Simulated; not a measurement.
A set of 12 reactions (substitution), with CCSD(T)/CBS values in kJ/mol:

```csv
reaction,ΔE
`C/C=C(\O)C=O` + `CB(C)O` → `CB(C)OC=O` + `C/C=C/O`,1.2
`BC(F)Br` + HBr → `FC(Br)Br` + BH₃,98.0
`C=NCC` + `SSS` → `CSSS` + `C=NC`,0.2
`BN[SiH2]OC` + `S[Si]S` → `CS[Si]S` + `BN[SiH2]O`,-52.0
`CN[SiH](F)OC` + `OB(F)Br` → `COB(F)Br` + `CO[SiH](N)F`,12.1
`CC[Si]OC` + `[OH][InH2]` → `C[O][InH2]` + `CO[Si]C`,47.8
`Cc1cccc(C)n1` + `C[NH][AlH2]` → `C[N](C)[AlH2]` + `Cc1ccccn1`,43.0
`CCCC(C)C(C)C` + `O[SiH](O)O` → `CO[SiH](O)O` + `CCCC(C)CC`,59.1
`O=COCC1CO1` + H₂S → `SC1CO1` + `COC=O`,24.9
`BCCBO` + NH₃ → `BCCN` + `BO`,74.0
`C[CH2][GeH]([F])[Cl]` + `B1CN1` → `CCN1BC1` + `[F][GeH2][Cl]`,48.8
`CC[Si]OC` + H₂Te → `CC[TeH]` + `CO[SiH]`,22.6
```

Calculated with an electronic-structure code (gas phase, PBE0-D4/def2-TZVP geometries, no zero-point term in ΔE). CCSD(T)/CBS adds triple-zeta CCSD(T) − MP2 to the extrapolated MP2 energy (def2 sets, frozen cores). This one scheme is used for every species. Double bonds are as drawn, so ΔE can hold a change between cis and trans. DFT in def2-TZVPP. B3LYP here is the variant with VWN-RPA as its local correlation; programs differ in this. def2 core potentials past Kr. For Br, Ge, In, Te outer-core shells are correlated without core-valence functions, which leaves a few kJ/mol of doubt a bond. Scalar relativity is left out up to krypton. Each species was taken in one conformer, which may not be the lowest. Close contacts that the SMILES don't draw, and that count in the energies: Br···B 2.28 Å in `BC(F)Br`.

Give the mean, mean absolute and largest difference (level minus CCSD(T)/CBS, kJ/mol) for: PBE-D4, PBE0-D4, B3LYP-D4, ωB97M-V, B2PLYP, PBE, r2SCAN, B3LYP, SCS-MP2/def2-TZVPP, HF/def2-QZVPP, SCS-MP2/def2-QZVPP, HF/CBS(def2), MP2/CBS(def2), CCSD/CBS(def2). (Estimate.)

The calculation gave: 
```csv
level,mean,mean absolute,largest
PBE-D4,-0.9,5.1,12.0
PBE0-D4,0.0,3.5,9.6
B3LYP-D4,-2.7,4.6,-11.6
ωB97M-V,-0.1,2.6,8.1
B2PLYP,-2.9,3.8,-10.4
PBE,-2.0,5.7,12.8
r2SCAN,-0.7,4.4,10.1
B3LYP,-4.3,5.9,-18.6
SCS-MP2/def2-TZVPP,-2.4,3.0,-9.7
HF/def2-QZVPP,-7.3,11.5,-24.2
SCS-MP2/def2-QZVPP,-2.4,2.5,-10.0
HF/CBS(def2),-7.3,11.6,-24.3
MP2/CBS(def2),0.3,3.7,-8.0
CCSD/CBS(def2),-0.3,1.4,-3.1
```

The largest T1 diagnostic in the set is 0.017, for `[OH][InH2]` (customary mark 0.02).

CCSD(T)/CBS is a level of theory with its own doubt, and the functionals carry their triple-zeta basis error, so these figures describe this set and don't rank the functionals.

Wall-clock times of runs on species here (2 to 26 atoms): PBE-D4/def2-TZVPP single point (47 runs), 0.2 to 6 s each on 2 to 6 threads, plus one NVIDIA H100 GPU for 6 of the runs; B97M-V/def2-TZVPP single point (39 runs), 0.55 to 16 s each on 2 to 6 threads, plus one NVIDIA H100 GPU for 4 of the runs; MP2/def2-QZVPP single point (36 runs), 3.7 to 43 s each on 2 to 6 threads, plus one NVIDIA H100 GPU for 7 of the runs; PBE0-D4/def2-TZVP vibrational analysis (36 runs), 1.5 s to 5.2 min each on 2 to 4 threads, plus one NVIDIA H100 GPU for one of the runs. They ran on various AMD EPYC, Arm Neoverse and Intel Xeon processors (where recorded). Some hosts and some GPUs were shared, and the program was a development build.
